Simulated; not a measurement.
Species: Cm94+. Configuration: [He] (the NIST ground configuration). All-electron calculation, non-relativistic Kohn-Sham, LDA (Slater exchange, Perdew-Wang correlation), spin-unpolarised, spherical densities, point nucleus; relativity is left out, which matters for an element this heavy. Program: a radial shooting solver on a logarithmic mesh with Libxc functionals.

Radial electron density D(r) = 4 pi r^2 rho(r):

| r (bohr) | D(r) (e/bohr) |
|---|---|
| 0.001227 | 8.356 |
| 0.001487 | 11.67 |
| 0.001802 | 16.13 |
| 0.002183 | 22.01 |
| 0.002645 | 29.57 |
| 0.003179 | 38.56 |
| 0.003852 | 49.76 |
| 0.004668 | 62.48 |
| 0.005656 | 75.90 |
| 0.006853 | 88.59 |
| 0.008303 | 98.50 |
| 0.01006 | 103.3 |
| 0.01209 | 101.1 |
| 0.01465 | 91.00 |
| 0.01775 | 73.83 |
| 0.02151 | 52.86 |
| 0.02607 | 32.53 |
| 0.03158 | 16.66 |
| 0.03796 | 7.124 |
| 0.046 | 2.259 |
| 0.05574 | 0.5181 |
| 0.06753 | 0.08028 |
| 0.08183 | 0.007735 |
| 0.09915 | 0.0004191 |

D(r) has 1 maximum, at r = 0.0105 bohr.

The calculation behind this took 0.02 s of wall time on one thread (processor not recorded).
